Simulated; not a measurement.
The numbers below are computed, except where a source is named.
Q: Species: neutral fermium. Configuration: [Hg] 5f12 6p5 7s2 7p1 (not the ground configuration). Level of theory: scalar-relativistic Kohn-Sham, exchange-only LDA, spin-polarised, spherical densities, finite nucleus; open shells are filled with parallel spins first (spin-orbit coupling, left out, can overturn this in heavy ions); Fermi nuclear charge, rms radius 5.89 fm (estimated from 0.836 A^(1/3) + 0.57 fm) (a radial shooting solver on a logarithmic mesh with Libxc functionals). Some entries of the table are withheld. Estimate them.

| orbital | occ. | eigenvalue (eV) | <1/r> (bohr^-1) | <r> (bohr) |
|---|---|---|---|---|
| 1s up | 1 | -142460.1 | 143.6 | 0.01201 |
| 1s down | 1 | -142460.0 | 143.6 | 0.01201 |
| 2s up | 1 | -27533.03 | 33.92 | 0.05035 |
| 2s down | 1 | -27532.98 | 33.92 | 0.05035 |
| 2p up | 3 | -22145.09 | 26.91 | 0.04812 |
| 2p down | 3 | -22145.03 | 26.91 | 0.04812 |
| 3s up | 1 | -7134.017 | 12.39 | 0.1302 |
| 3s down | 1 | -7133.706 | 12.39 | 0.1302 |
| 3p up | 3 | -5666.474 | 10.45 | 0.1364 |
| 3p down | 3 | -5666.147 | 10.45 | 0.1364 |
| 3d up | 5 | -4550.718 | 9.592 | 0.1247 |
| 3d down | 5 | -4550.446 | 9.592 | 0.1247 |
| 4s up | 1 | -1903.549 | 5.434 | 0.2796 |
| 4s down | 1 | -1903.292 | 5.434 | 0.2796 |
| 4p up | 3 | -1425.759 | 4.663 | 0.3050 |
| 4p down | 3 | -1425.512 | 4.663 | 0.3050 |
| 4d up | 5 | -1001.059 | 4.206 | 0.3151 |
| 4d down | 5 | -1000.787 | 4.207 | 0.3151 |
| 4f up | 7 | -571.1919 | 3.868 | 0.3048 |
| 4f down | 7 | -570.8398 | 3.869 | 0.3047 |
| 5s up | 1 | -440.8406 | 2.520 | 0.5667 |
| 5s down | 1 | -439.8265 | 2.522 | 0.5664 |
| 5p up | 3 | -287.1275 | 2.138 | 0.6435 |
| 5p down | 3 | -285.8922 | 2.140 | 0.6429 |
| 5d up | 5 | -141.7229 | 1.793 | 0.7441 |
| 5d down | 5 | -140.2743 | 1.796 | 0.7430 |
| 6s up | 1 | -65.4898 | 1.065 | 1.247 |
| 6s down | 1 | -63.6453 | 1.064 | 1.248 |
| 6p up | 3 | -29.9905 | 0.8186 | 1.579 |
| 6p down | 2 | -28.3486 | 0.8129 | 1.590 |
| 5f up | 7 | -10.3735 | 1.222 | 1.097 |
| 5f down | 5 | -8.6918 | 1.221 | 1.102 |
| 7s up | 1 | (1) | 0.3597 | 3.490 |
| 7s down | 1 | (2) | 0.3608 | 3.471 |
| 6d up | 0 | -2.9657 | 0.4486 | 2.914 |
| 6d down | 0 | -1.9675 | 0.4388 | 2.965 |
| 7p up | 1 | -1.6625 | 0.2265 | 5.479 |
| 7p down | 0 | -0.7515 | 0.2247 | 5.638 |

A: 
(1) 7s up eigenvalue (eV): -5.8785
(2) 7s down eigenvalue (eV): -5.0606

Cost: the run behind this took 0.29 s of wall time on one thread (processor not recorded).
